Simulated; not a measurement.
The numbers below are computed, except where a source is named.
All-electron atom: the dubnium ion Db2+ in [Rn] 5f14 6d(3/2: 2, 5/2: 0) 7s1. Level of theory: Dirac Kohn-Sham, PBEsol, spin-unpolarised, spherical densities, point nucleus (a radial shooting solver on a logarithmic mesh with Libxc functionals).

Spin-orbit splittings of the eigenvalues, e(l+1/2) - e(l-1/2), with zeta = 2 splitting/(2l+1) and mean radii in bohr:

\begin{tabular}{lrrrrr}
shell & occ. & splitting (eV) & zeta (eV) & <r> j=l-1/2 & <r> j=l+1/2 \\ \hline
2p & 6 & 7590 & 5060 & 0.03590 & 0.04810 \\
3p & 6 & 1809 & 1206 & 0.1111 & 0.1329 \\
3d & 10 & 331.7 & 132.7 & 0.1136 & 0.1198 \\
4p & 6 & 501.7 & 334.5 & 0.2531 & 0.2938 \\
4d & 10 & 85.85 & 34.34 & 0.2862 & 0.2975 \\
4f & 14 & 24.52 & 7.005 & 0.2782 & 0.2835 \\
5p & 6 & 135.9 & 90.61 & 0.5281 & 0.6120 \\
5d & 10 & 19.72 & 7.887 & 0.6599 & 0.6874 \\
5f & 14 & 3.336 & 0.9531 & 0.8877 & 0.9140 \\
6p & 6 & 22.91 & 15.27 & 1.218 & 1.479 \\
6d & 2 & 1.483 & 0.5934 & 2.100 & 2.229 \\
\end{tabular}

Run time: the run behind this needed 0.23 s (wall time) on one thread (processor not recorded).
